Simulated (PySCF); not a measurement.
The PySCF input:
```python
from pyscf import gto, scf, dft

mol = gto.Mole()
mol.atom = '''
    C    -1.098627    0.003037   -0.023013
    Cl    0.576869   -0.001595    0.012084
    H    -1.604785    0.945302   -0.039270
    H    -1.610222   -0.936413   -0.028077
'''
mol.basis = 'def2-tzvp'
mol.charge = 0
mol.spin = 1
mol.verbose = 4
mol.build()

mf = dft.UKS(mol)
mf.xc = 'pbe'
mf.kernel()
```

What nuclear repulsion energy does PySCF print for this geometry?

45.9886 Eh

Give the <S^2> at the level PBE/def2-TZVP.

0.754

What is the computed HOMO energy (PBE/def2-TZVP)?

-4.83 eV

The <S^2> and HOMO energy belong to the state on which the SCF converged, which isn't shown to be the lowest. The nuclear repulsion depends only on the nuclei and their positions.
